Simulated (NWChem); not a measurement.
Molecule: InPH$_{6}$; SMILES of its parts P.[InH3]

```xyz
8

In     0.0000     0.0000     0.7504
H      1.2067     1.2445     0.9005
H     -1.6811     0.4228     0.9005
H      0.4744    -1.6672     0.9005
P      0.0000     0.0000    -2.0756
H      1.1965    -0.2964    -2.7793
H     -0.3416     1.1844    -2.7793
H     -0.8550    -0.8880    -2.7793
```
Atoms are numbered in this order, from 1.

Computed with NWChem. All runs use the structure optimised with PBE0/def2-SVP. def2 effective core potentials on In; no spin-orbit coupling.

Task: What does the run give for BLYP/def2-TZVP? Quantities: highest occupied level (eV); orbital gap (eV); dipole (D).

Result: The highest occupied level (eV) comes out as -6.35. The orbital gap (eV) comes out as 5.15 and the dipole (D) comes out as 3.51.
